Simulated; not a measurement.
Reactions of `C=CCC=C`.

Gas-phase electronic energies from the program, PBE0-D4/def2-TZVP geometries. CBS: MP2 limit from def2 TZ/QZ plus the TZ coupled-cluster correction, frozen cores. This one scheme is used for every species. Functionals use def2-TZVPP. Elements past krypton have def2 core potentials. For I outer-core shells are correlated without core-valence functions, which leaves a few kJ/mol of doubt a bond. Each species was taken in one conformer, which may not be the lowest.

```json
{"reaction": "`C=CCC=C` + `BN` → `BNCC=C` + `C=C`", "B2PLYP (eV)": "0.36", "MP2/CBS(def2) (eV)": "0.41", "CCSD(T)/CBS(def2) (eV)": "0.36"}
{"reaction": "`C=CCC=C` + H–F → `C=CCF` + `C=C`", "B2PLYP (eV)": "0.48", "MP2/CBS(def2) (eV)": "0.76", "CCSD(T)/CBS(def2) (eV)": "0.62"}
{"reaction": "`C=CCC=C` + `O[Si](O)(O)O` → `C=CO[Si](O)(O)O` + `C=CC`", "B2PLYP (eV)": "0.35", "MP2/CBS(def2) (eV)": "0.47", "CCSD(T)/CBS(def2) (eV)": "0.41"}
{"reaction": "`C=CCC=C` + `OBS` → `C=CSBO` + `C=CC`", "B2PLYP (eV)": "0.11", "MP2/CBS(def2) (eV)": "0.12", "CCSD(T)/CBS(def2) (eV)": "0.14"}
{"reaction": "`C=CCC=C` + `OBO` → `C=COBO` + `C=CC`", "B2PLYP (eV)": "0.40", "MP2/CBS(def2) (eV)": "0.53", "CCSD(T)/CBS(def2) (eV)": "0.47"}
{"reaction": "`C=CCC=C` + H₂O → `C=CCO` + `C=C`", "B2PLYP (eV)": "0.54", "MP2/CBS(def2) (eV)": "0.72", "CCSD(T)/CBS(def2) (eV)": "0.63"}
{"reaction": "`C=CCC=C` + `[SiH3]S` → `C=CCS[SiH3]` + `C=C`", "B2PLYP (eV)": "0.21", "MP2/CBS(def2) (eV)": "0.14", "CCSD(T)/CBS(def2) (eV)": "0.16"}
{"reaction": "`C=CCC=C` + `BI` → `C=CBI` + `C=CC`", "B2PLYP (eV)": "-0.70", "MP2/CBS(def2) (eV)": "-0.69", "CCSD(T)/CBS(def2) (eV)": "-0.66"}
```

Largest T1 diagnostic: 0.014, for `C=CSBO`.

Wall-clock times of runs on species here (2 to 13 atoms): PBE0-D4/def2-TZVPP single point (19 runs), 0.15 to 5 s each on 2 to 4 threads, plus one NVIDIA H100 GPU for one of the runs; PBE0-D4/def2-TZVP vibrational analysis (16 runs), 0.8 s to 4.1 min each on 2 to 4 threads. They ran on various AMD EPYC, Arm Neoverse and Intel Xeon processors (where recorded). Some hosts and some GPUs were shared with other jobs. The program was a development build.
